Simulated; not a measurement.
`[CH3][In]([CH3])[F]` + HI → `[CH3][In]([F])[I]` + CH₄ at 600 K and 1 bar (ligand exchange at the In–C bond).

Gas-phase electronic energies from the program, PBE0-D4/def2-TZVP geometries. CCSD(T)/CBS adds triple-zeta CCSD(T) − MP2 to the extrapolated MP2 energy (def2 sets, frozen cores). This one scheme is used for every species. Elements past krypton have def2 core potentials. For I, In outer-core shells are correlated without core-valence functions, which leaves a few kJ/mol of doubt a bond.

```csv
species,CCSD(T)/CBS energy (Eh),H − E (kJ/mol),S (J/(mol·K))
`[CH3][In]([CH3])[F]`,-369.35906,251.9,464.0
HI,-298.03592,31.6,227.0
`[CH3][In]([F])[I]`,-626.99744,151.9,458.8
CH₄,-40.46206,140.4,215.7
```

H − E and S are ideal-gas, rigid-rotor, harmonic terms from PBE0-D4/def2-TZVP. 1 Eh = 2625.50 kJ/mol, R = 8.31446 J/(mol·K).

By hand: ΔE, ΔH, ΔS and ΔG.

ΔE = (-626.99744) + (-40.46206) − (-369.35906) − (-298.03592) = -0.06452 Eh = -169.4 kJ/mol. Δ(H − E) = 151.9 + 140.4 − 251.9 − 31.6 = 8.8, so ΔH = -160.6 kJ/mol. ΔS = 458.8 + 215.7 − 464.0 − 227.0 = -16.5 J/(mol·K). ΔG = -160.6 − 600 × (-16.5)/1000 = -150.7 kJ/mol.

By hand: the equilibrium constant, and the temperature at which ΔG would vanish if ΔH and ΔS stayed fixed.

log₁₀ K = −ΔG/(RT ln 10) = 13.1. ΔG = 0 at ΔH/ΔS = 9733 K, far beyond where these terms or the molecules hold.

ΔH outweighs TΔS. A doubt of 5 kJ/mol in ΔE shifts log₁₀ K by 0.4 here. Modes under 60 cm⁻¹, often nearly free rotors, make the harmonic entropy too high. These are equilibria of isolated gas molecules and say nothing of rates. Largest T1 diagnostic: 0.014 (customary marks: 0.02 for closed shells, 0.045 for open ones).

Wall-clock times of runs on species here (2 to 10 atoms): PBE0-D4/def2-TZVP relaxation (4 runs), 0.85 to 67 s each; PBE0-D4/def2-TZVP vibrational analysis (4 runs), 1.7 s to 1.7 min each. They ran on 2 to 4 threads of Arm Neoverse V2 (where recorded). Some hosts were shared with other jobs. The program was a development build.
